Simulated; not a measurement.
All-electron atom: Ac XVIII in [Xe] 4f14 5d4. All-electron calculation, scalar-relativistic Kohn-Sham, SCAN, spin-polarised, spherical densities, finite nucleus; open shells are filled with parallel spins first (spin-orbit coupling, left out, can overturn this in heavy ions); meta-GGA in the generalised Kohn-Sham scheme; Fermi nuclear charge, rms radius 5.6697 fm. Program: a radial shooting solver on a logarithmic mesh with Libxc functionals.

Unscreened Slater integrals over Kohn-Sham orbitals (eV). They are taken over the spin-up orbitals.

integral,value
"F0(5d,5d)",28.551
"F2(5d,5d)",15.315
"F4(5d,5d)",10.562
"F0(5d,5p)",30.046
"F2(5d,5p)",15.980
"G1(5d,5p)",20.000
"G3(5d,5p)",12.742
"F0(5d,5s)",31.155
"G2(5d,5s)",14.429
"F0(5d,4f)",35.694
"F2(5d,4f)",10.334
"F4(5d,4f)",5.1667
"G1(5d,4f)",3.0648
"G3(5d,4f)",3.2213
"G5(5d,4f)",2.6940
"F0(5p,5p)",31.909
"F2(5p,5p)",17.350
"F0(5p,5s)",33.338
"G1(5p,5s)",22.403
"F0(5p,4f)",39.028
"F2(5p,4f)",12.536
"G2(5p,4f)",4.0141
"G4(5p,4f)",3.6671
"F0(5s,5s)",35.084
"F0(5s,4f)",42.153
"G3(5s,4f)",5.0259
"F0(4f,4f)",65.977
"F2(4f,4f)",33.916
"F4(4f,4f)",21.872
"F6(4f,4f)",15.918

Derived for the open shells (J is the average intra-shell exchange parameter used in DFT+U). 5d: Racah B = F2/49 - 5 F4/441 = 0.1928 eV, C = 35 F4/441 = 0.8383 eV, C/B = 4.35, F4/F2 = 0.690, J = (F2 + F4)/14 = 1.848 eV.

Cost: the calculation behind this needed 0.24 s (wall time) on one thread (processor not recorded).
